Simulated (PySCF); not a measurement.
Isomers of C6H5NO2.

All values: wB97X-D/def2-SVPD (PySCF) at PBE0-D3(BJ)/def2-SVP geometries, gas phase, one conformer each. Core orbitals are frozen in the response; Δα² is half the sum of the squared differences of the principal polarisabilities.

Question: Rank by polarisability anisotropy Δα, highest first.
A. `[O:1]=[C:2]([OH:3])[c:4]1[cH:5][cH:6][cH:7][cH:8][n:9]1` with O1–C2–O3–H 0°, O1–C2–C4–C5 0°
B. nitrobenzene (`c1cccc(c1)[N+]([O-])=O`)
C. `[O:1]=[CH:2][O:3][c:4]1[cH:5][cH:6][n:7][cH:8][cH:9]1` with O1–C2–O3–C4 0°, C2–O3–C4–C5 179°
D. `CC1=COC(=O)[C@@H]1C#N`

Answer: B (8.33 Å³), A (7.99 Å³), C (7.71 Å³), D (4.33 Å³).

Question: Rank by dipole moment, lowest first.
A. nitrobenzene, `O=[N+]([O-])c1ccccc1`
B. `[O:1]=[C:2]([OH:3])[c:4]1[cH:5][cH:6][cH:7][cH:8][n:9]1` with O1–C2–O3–H 0°, O1–C2–C4–C5 0°
C. `CC1=COC(=O)[C@@H]1C#N`

Answer: B (2.46 D), A (4.65 D), C (5.62 D).

All values together:

| SMILES | μ (D) | HOMO (eV) | LUMO (eV) | α (Å³) | Δα (Å³) | ΔSCF removal energy (eV) |
| --- | --- | --- | --- | --- | --- | --- |
| O=[N+]([O-])c1ccccc1 | 4.65 | -9.94 | -0.90 | 12.57 | 8.33 | 10.08 |
| CC1=COC(=O)[C@@H]1C#N | 5.62 | -9.59 | 0.48 | 11.25 | 4.33 | – |
| O=COc1ccncc1 | 2.51 | -9.58 | 0.38 | 12.05 | 7.71 | 9.71 |
| O=C(O)c1ccccn1 | 2.46 | -9.62 | -0.14 | 12.14 | 7.99 | 9.77 |

Conformers: `[O:1]=[CH:2][O:3][c:4]1[cH:5][cH:6][n:7][cH:8][cH:9]1` with O1–C2–O3–C4 0°, C2–O3–C4–C5 179°; `[O:1]=[C:2]([OH:3])[c:4]1[cH:5][cH:6][cH:7][cH:8][n:9]1` with O1–C2–O3–H 0°, O1–C2–C4–C5 0°.

A dash marks a removal energy that wasn't run or isn't settled.

Time and hardware: 4 timed runs behind this (TDDFT wB97X-D/def2-SVPD; inputs of 14 atoms) took 2.4 to 3.7 min of wall time each, on one thread of Arm Neoverse V1 or Intel Xeon Platinum 8559C (where recorded). Some hosts were shared with other jobs.
